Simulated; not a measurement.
Values are calculated unless marked as measured or tabulated.
Problem. These are the eigenvalues of the occupied orbitals of an atom or ion with whole-number occupations (eV). Level of theory: non-relativistic Kohn-Sham, exchange-only PBE, spin-polarised, spherical densities, point nucleus (a radial shooting solver on a logarithmic mesh with Libxc functionals).

orbital  eigenvalue
1s        -91562.54
2s        -15710.47
2p        -15173.40
3s        -3881.609
3p        -3621.752
3d        -3136.464
4s        -939.3033
4p        -821.6630
4d        -603.1070
4f        -302.5832
5s        -193.1875
5p        -149.7774
5d         -75.4817
6s         -27.4531
6p         -16.2065
7s          -2.4314

Which element is it, and in what charge state? The configuration may be excited. Open shells, if any, are filled with parallel spins first.

Solution. Z = 88, radium, charge 0: Ra in [Rn] 7s2. The list shows which subshells hold electrons but not how many an open one holds; the 1s level, -3364.9 hartree, gives Z - s = 82.0 by -(Z - s)^2/2, which with screening narrows Z to a few neighbours, and the depths of the outer levels then fix element, charge and occupations together.

Run time: the calculation behind this took 0.44 s of wall time on one thread (processor not recorded).
